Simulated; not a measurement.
Species: Np6+. Configuration: [Rn] 5f1 (the NIST ground configuration).

Method: scalar-relativistic Kohn-Sham, LDA (Slater exchange, VWN5 correlation), spin-polarised, spherical densities, finite nucleus; open shells are filled with parallel spins first (spin-orbit coupling, left out, can overturn this in heavy ions); Fermi nuclear charge, rms radius 5.7436 fm; computed with a radial shooting solver on a logarithmic mesh with Libxc functionals.

Energy parts (eV):
total: -781707.88
kinetic: 921972.66
electron-nucleus: -1974893.39
Hartree: 283839.93
exchange-correlation: -12627.09

Orbitals (lengths in bohr, moments of r in powers of bohr; <r^-3> diverges for s and p1/2; r(90%) holds 90 % of the orbital's charge):
1s down: occ. 1; eigenvalue (eV) -119013.6; <r^4> 1.854e-07; r(90%) 0.0249; <1/r> 124.9
1s up: occ. 1; eigenvalue (eV) -119013.6; <r^4> 1.854e-07; r(90%) 0.0249; <1/r> 124.9
2s up: occ. 1; eigenvalue (eV) -22413.15; <r^4> 0.00002526; r(90%) 0.0882; <1/r> 29.45
2s down: occ. 1; eigenvalue (eV) -22413.14; <r^4> 0.00002526; r(90%) 0.0882; <1/r> 29.45
2p up: occ. 3; eigenvalue (eV) -18586.03; <r^-3> 49690; <r^4> 0.00002318; r(90%) 0.0862; <1/r> 24.48
2p down: occ. 3; eigenvalue (eV) -18586.02; <r^-3> 49690; <r^4> 0.00002318; r(90%) 0.0862; <1/r> 24.48
3s up: occ. 1; eigenvalue (eV) -5739.086; <r^4> 0.0008903; r(90%) 0.214; <1/r> 10.85
3s down: occ. 1; eigenvalue (eV) -5738.963; <r^4> 0.0008903; r(90%) 0.214; <1/r> 10.85
3p up: occ. 3; eigenvalue (eV) -4678.997; <r^-3> 12100; <r^4> 0.001068; r(90%) 0.224; <1/r> 9.454
3p down: occ. 3; eigenvalue (eV) -4678.871; <r^-3> 12100; <r^4> 0.001068; r(90%) 0.224; <1/r> 9.454
3d up: occ. 5; eigenvalue (eV) -3769.599; <r^-3> 1333; <r^4> 0.0008252; r(90%) 0.211; <1/r> 8.763
3d down: occ. 5; eigenvalue (eV) -3769.497; <r^-3> 1333; <r^4> 0.0008252; r(90%) 0.211; <1/r> 8.763
4s up: occ. 1; eigenvalue (eV) -1529.739; <r^4> 0.01790; r(90%) 0.450; <1/r> 4.742
4s down: occ. 1; eigenvalue (eV) -1529.647; <r^4> 0.01790; r(90%) 0.450; <1/r> 4.742
4p up: occ. 3; eigenvalue (eV) -1183.228; <r^-3> 3203; <r^4> 0.02496; r(90%) 0.490; <1/r> 4.162
4p down: occ. 3; eigenvalue (eV) -1183.143; <r^-3> 3203; <r^4> 0.02495; r(90%) 0.490; <1/r> 4.162
4d up: occ. 5; eigenvalue (eV) -838.5594; <r^-3> 322.3; <r^4> 0.03123; r(90%) 0.521; <1/r> 3.761
4d down: occ. 5; eigenvalue (eV) -838.4662; <r^-3> 322.3; <r^4> 0.03122; r(90%) 0.521; <1/r> 3.761
4f up: occ. 7; eigenvalue (eV) -475.0764; <r^-3> 72.40; <r^4> 0.03524; r(90%) 0.537; <1/r> 3.420
4f down: occ. 7; eigenvalue (eV) -474.9451; <r^-3> 72.41; <r^4> 0.03521; r(90%) 0.537; <1/r> 3.420
5s up: occ. 1; eigenvalue (eV) -402.4423; <r^4> 0.3137; r(90%) 0.918; <1/r> 2.155
5s down: occ. 1; eigenvalue (eV) -402.0155; <r^4> 0.3131; r(90%) 0.918; <1/r> 2.157
5p up: occ. 3; eigenvalue (eV) -293.7239; <r^-3> 780.3; <r^4> 0.5118; r(90%) 1.04; <1/r> 1.862
5p down: occ. 3; eigenvalue (eV) -293.1869; <r^-3> 781.7; <r^4> 0.5108; r(90%) 1.04; <1/r> 1.863
5d up: occ. 5; eigenvalue (eV) -179.9470; <r^-3> 65.37; <r^4> 0.9913; r(90%) 1.23; <1/r> 1.560
5d down: occ. 5; eigenvalue (eV) -179.3101; <r^-3> 65.50; <r^4> 0.9903; r(90%) 1.23; <1/r> 1.561
6s up: occ. 1; eigenvalue (eV) -118.3662; <r^4> 5.871; r(90%) 1.91; <1/r> 0.9754
6s down: occ. 1; eigenvalue (eV) -117.7767; <r^4> 5.910; r(90%) 1.91; <1/r> 0.9736
6p up: occ. 3; eigenvalue (eV) -88.3685; <r^-3> 164.0; <r^4> 11.20; r(90%) 2.25; <1/r> 0.8164
6p down: occ. 3; eigenvalue (eV) -87.9155; <r^-3> 162.7; <r^4> 11.31; r(90%) 2.25; <1/r> 0.8139
5f up: occ. 1; eigenvalue (eV) -74.7062; <r^-3> 8.318; <r^4> 4.244; r(90%) 1.78; <1/r> 1.107
5f down: occ. 0; eigenvalue (eV) -74.0558; <r^-3> 8.302; <r^4> 4.300; r(90%) 1.79; <1/r> 1.105
6d up: occ. 0; eigenvalue (eV) -57.4959; <r^-3> 11.54; <r^4> 29.52; r(90%) 2.87; <1/r> 0.6341
6d down: occ. 0; eigenvalue (eV) -57.2298; <r^-3> 11.41; <r^4> 29.89; r(90%) 2.88; <1/r> 0.6315
7s up: occ. 0; eigenvalue (eV) -50.6667; <r^4> 79.35; r(90%) 3.65; <1/r> 0.4948
7s down: occ. 0; eigenvalue (eV) -50.5205; <r^4> 80.03; r(90%) 3.66; <1/r> 0.4938

The highest occupied level is 5f up at -74.706 eV. The spin density at the nucleus is -3.17 e/bohr^3 (1s 0.01, 2s -0.53, 3s -2.42, 4s 1.81, 5s -10.86, 6s 8.83). Summed over all electrons, <r^2> = 40.32 bohr^2, which gives a Langevin (diamagnetic) susceptibility term of -31.9 x 10^-6 cm^3/mol. The electron density at the nucleus is 7.433e+06 e/bohr^3 (large components only).

Time and hardware: the run behind this needed 0.34 s (wall time) on one thread (processor not recorded).
